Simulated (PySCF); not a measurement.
Several molecules and their computed UV-vis stick spectra, shuffled. Level of theory: PySCF 2.14.0, density-fitted response routines, TDDFT PBE0/def2-SVPD, vertical, gas phase, core orbitals frozen in the response. Geometries: PBE0-D3(BJ)/def2-SVP; one conformer of each isolated species. Triplets are in the Tamm–Dancoff approximation. Relativistic effects are left out although some hold elements past zinc.

A. `CO[Si@@](C)(P)[SiH2]C`
B. `[CH3][Zn][Cl]`
C. `c12cc[se]c1cccc2`
D. `C=N[SiH2]C`
E. `CCC[Si@H](P)O[SiH3]`

Lowest singlet levels (six at most, fewer where fewer were computed) with oscillator strengths:

1. 4.51 eV (f 0.080); 4.72 eV (f 0.000); 4.84 eV (f 0.001); 5.42 eV (f 0.248); 5.46 eV (f 0.001); 5.70 eV (f 0.227); T1 3.31 eV
2. 6.24 eV (f 0.010); 6.41 eV (f 0.040); 6.56 eV (f 0.015); 7.00 eV (f 0.008); 7.11 eV (f 0.123); 7.33 eV (f 0.028); T1 5.57 eV
3. 4.09 eV (f 0.000); 6.59 eV (f 0.007); 6.82 eV (f 0.016); 7.04 eV (f 0.047); 7.11 eV (f 0.142); 7.31 eV (f 0.097); T1 3.43 eV
4. 6.76 eV (f 0.053 summed over 2 states); 7.08 eV (f 0.264); 7.21 eV (f 0.099 summed over 2 states); 7.23 eV (f 0.000); 7.26 eV (f 0.001 summed over 2 states); 7.79 eV (f 0.210); T1 5.94 eV
5. 5.77 eV (f 0.080); 6.06 eV (f 0.046); 6.20 eV (f 0.034); 6.42 eV (f 0.068); 6.49 eV (f 0.122); 6.79 eV (f 0.086); T1 4.95 eV

**Question.** Match each spectrum to its molecule.

**Answer.** 1 = C, 2 = E, 3 = D, 4 = B, 5 = A.
- A: S1 at 5.77 eV, HOMO→LUMO (82%); Löwdin shares by element: HOMO phosphorus 38%, silicon 35%, oxygen 7% (atoms not listed hold the other 20%); LUMO silicon 40%, phosphorus 14%, carbon 8% or more (atoms not listed hold the other 38%); HOMO -6.90 and LUMO -0.09 eV.
- B: S1 at 6.76 eV, HOMO-2/HOMO-1→LUMO (≥96%); for S1 the Löwdin share of zinc is 5% in HOMO-1 and 50% in LUMO; HOMO -8.65 and LUMO -0.65 eV; point group C3v, 2 of its 9 listed states under f = 0.0005.
- C: S1 at 4.51 eV, HOMO→LUMO (82%), HOMO-1→LUMO+1 (9%); Löwdin shares by element: HOMO carbon 34% or more, selenium 33% (atoms not listed hold the other 33%); LUMO carbon 56% or more (atoms not listed hold the other 44%); HOMO -6.27 and LUMO -0.96 eV; point group Cs, 1 of its 6 listed states under f = 0.0005.
- D: S1 at 4.09 eV, HOMO→LUMO (99%); Löwdin shares by element: HOMO nitrogen 58%, carbon 16% or more, silicon 9%, hydrogen 7% or more; LUMO carbon 42% or more, nitrogen 34%, hydrogen 13% or more; HOMO -7.07 and LUMO -0.89 eV.
- E: S1 at 6.24 eV, HOMO→LUMO (53%), HOMO→LUMO+2 (32%), HOMO→LUMO+1 (10%); Löwdin shares by element: HOMO phosphorus 58%, silicon 11% or more, oxygen 10%, hydrogen 6% or more; LUMO silicon 41%, oxygen 11%, hydrogen 9% or more (atoms not listed hold the other 39%); HOMO -7.34 and LUMO 0.01 eV.

A slash joins orbitals within 0.01 eV of each other, whose weights are summed (≥ marks a lower bound).

Run times: 5 timed runs behind this (TDDFT PBE0/def2-SVPD; inputs of 6 to 20 atoms) took 7.1 s to 8.3 min of wall time each (median 3.2 min), on one thread of AMD EPYC or Arm Neoverse V1 (where recorded). Some hosts were shared with other jobs, which can slow a run.
